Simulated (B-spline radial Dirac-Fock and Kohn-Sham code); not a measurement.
## Cm⁵⁰⁺: scattering cross sections and density moments

System: Cm⁵⁰⁺, [Kr] 4d10.

Input file task.json (cfg lists n, l and occupation; rrms is the nuclear radius in fm):

```json
{"items": [{
  "Z": 96,
  "q": 50,
  "cfg": [[1, 0, 2], [2, 0, 2], [2, 1, 6], [3, 0, 2], [3, 1, 6], [3, 2, 10], [4, 0, 2], [4, 1, 6], [4, 2, 10]],
  "A": 247,
  "rrms": 5.8153,
  "do": ["scatter"],
  "s": [0.0, 0.06, 0.07, 0.09, 0.11, 0.14, 0.17, 0.21, 0.27, 0.33, 0.41, 0.51, 0.64, 0.79, 0.99, 1.22, 1.52, 1.89, 2.35, 2.92, 3.63, 4.52, 5.62],
  "pz": [0, 0.1, 0.14, 0.21, 0.3, 0.44, 0.64, 0.92, 1.3, 1.9, 2.8, 4.1, 5.9, 8.5, 12.0, 18.0, 26.0, 38.0, 55.0, 79.0, 110.0],
  "hv_scatter": [1000, 5000, 8047.8, 17479.3, 30000, 200000, 500000, 1000000]
}]}
```

Run with: `python xray_run.py task.json out`

The computed values come from a radial atomic solver: Dirac-Fock densities.

| Quantity | Value |
| --- | --- |
| Sum of ⟨r⟩ | 8.181 bohr |
| Sum of ⟨r²⟩ | 2.209 bohr² |
| Sum of ⟨1/r⟩ | 761.34 per bohr |
| Langevin diamagnetic susceptibility | -1.75 × 10⁻⁶ cm³/mol |
| Lamb shielding (α²/3)Σ⟨1/r⟩ | 13510 ppm |

Coherent scattering is the Thomson cross section weighted by f₀², without anomalous dispersion; incoherent scattering is Klein-Nishina weighted by S. The Lamb formula is the non-relativistic shielding expression. Electron correlation is left out. A dash stands where the photon energy is too low for the impulse approximation behind that column.

```csv
hν (keV),coherent (b),incoherent (b),incoherent per electron (b)
1,1404,–,–
5,1331,–,–
8.0478,1223,–,–
17.4793,819.1,5.020,0.109
30,477.8,8.855,0.193
200,28.45,15.70,0.341
500,5.465,12.53,0.272
1000,1.466,9.473,0.206
```

Incoherent scattering overtakes coherent scattering between 200 and 500 keV.
